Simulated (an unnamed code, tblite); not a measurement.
Removing and adding an electron: Ca tetraazaporphyrin (C16H8CaN8). Total charge 0; singlet. Geometry: PBE-D4/def2-SVP. The unnamed code, gas phase; energy differences of separate SCF runs; the oxidised species was run as a doublet alone; the reduced species was run as a doublet alone.

| atom | x (Å) | y (Å) | z (Å) |
| --- | --- | --- | --- |
| C1 | -2.8655 | 0.9118 | -2.9497 |
| C2 | -3.0403 | 1.9941 | -2.1267 |
| C3 | -1.9281 | 1.9836 | -1.1702 |
| N4 | -1.8603 | 2.8178 | -0.1230 |
| C5 | -0.9988 | 2.6876 | 0.8957 |
| C6 | -1.1184 | 3.4503 | 2.1432 |
| C7 | -0.1846 | 2.9428 | 3.0091 |
| C8 | 0.5127 | 1.8659 | 2.2975 |
| N9 | 1.3927 | 1.0493 | 2.8939 |
| C10 | 1.8681 | -0.0802 | 2.3506 |
| C11 | 2.6161 | -1.0810 | 3.1194 |
| C12 | 2.7907 | -2.1635 | 2.2965 |
| C13 | 2.1510 | -1.8324 | 1.0186 |
| N14 | 2.0015 | -2.7219 | 0.0269 |
| C15 | 1.2233 | -2.5353 | -1.0484 |
| C16 | 0.8741 | -3.6160 | -1.9770 |
| C17 | -0.0594 | -3.1083 | -2.8431 |
| C18 | -0.2882 | -1.7136 | -2.4502 |
| N19 | -1.2514 | -0.9534 | -2.9901 |
| C20 | -1.6452 | 0.2315 | -2.5023 |
| N21 | -1.0821 | 0.9402 | -1.4665 |
| N22 | 0.5442 | -1.3928 | -1.4031 |
| N23 | 1.6580 | -0.5494 | 1.0747 |
| N24 | 0.0314 | 1.7834 | 1.0115 |
| H25 | -3.5081 | 0.5474 | -3.7595 |
| H26 | -3.8593 | 2.7222 | -2.1058 |
| H27 | -1.8686 | 4.2308 | 2.3143 |
| H28 | 0.0076 | 3.2110 | 4.0543 |
| H29 | 2.9061 | -0.9559 | 4.1689 |
| H30 | 3.2570 | -3.1309 | 2.5155 |
| H31 | 1.2740 | -4.6343 | -1.9098 |
| H32 | -0.6020 | -3.6143 | -3.6499 |
| Ca33 | 1.0516 | 0.7137 | -0.7155 |

The xTB rows come from tblite. Single mean-field runs in def2-TZVP are fitted with def2-universal-jkfit. HOMO above LUMO, or a gap near zero within one spin, warns that the state may not be the lowest or that an electron is smeared out.

```tsv
level	−HOMO (eV)	vertical IE (eV)	−LUMO (eV)	vertical EA (eV)	HOMO–LUMO gap (eV)	IE − EA (eV)	remarks
GFN1-xTB	10.35	12.23	8.85	7.04	1.49	5.19	–
GFN2-xTB	10.23	12.19	8.76	6.89	1.47	5.31	–
PBE-D4/def2-TZVP	5.39	7.22	3.58	1.87	1.81	5.35	gap within one spin near zero (-1 doublet)
B97M-V/def2-TZVP	5.31	7.01	3.44	1.74	1.87	5.27	–
PBE0-D4/def2-TZVP	5.83	7.05	3.02	1.87	2.81	5.18	–
```

   Raw xTB energy differences between charge states are shifted by several eV; the methods need an empirical correction for them. Sets without diffuse functions give affinities that are too small.

Wall time of the runs with 33 atoms in the input: PBE-D4/def2-TZVP single point in the unnamed code (3 runs), 4.1 to 11 s each on one NVIDIA H100 GPU, with 4 threads; PBE0-D4/def2-TZVP single point in the unnamed code (3 runs), 3.3 to 12 s each on one NVIDIA H100 GPU, with 4 threads; B97M-V/def2-TZVP single point in the unnamed code (3 runs), 6 to 20 s each on one NVIDIA H100 GPU, with 4 threads. They ran on 4 threads of AMD EPYC 7R13, plus one NVIDIA H100 GPU. Each time covers all that its run computed. The hosts and some GPUs were shared with other jobs. The unnamed code was a development build.
